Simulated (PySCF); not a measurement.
Ligand exchange on a metal centre used in film growth or etching (Zn N(CH3)2-H). Isolated molecules, 0 K electronic values unless said otherwise. One relaxed conformer stands for each flexible species; it need not be the lowest.

All values below come from TPSSh-D3(BJ)/def2-TZVP // PBE-D3(BJ)/def2-SVP (PySCF). 

```
species                                        HOMO–LUMO gap (eV)  HOMO (eV)
---------------------------------------------  ------------------  ---------
0 of 2 N(CH3)2 replaced by H ([Zn(N(CH3)2)2])                4.47      -5.04
1 of 2 N(CH3)2 replaced by H                                 4.45      -5.06
2 of 2 N(CH3)2 replaced by H                                 6.56      -7.49
```
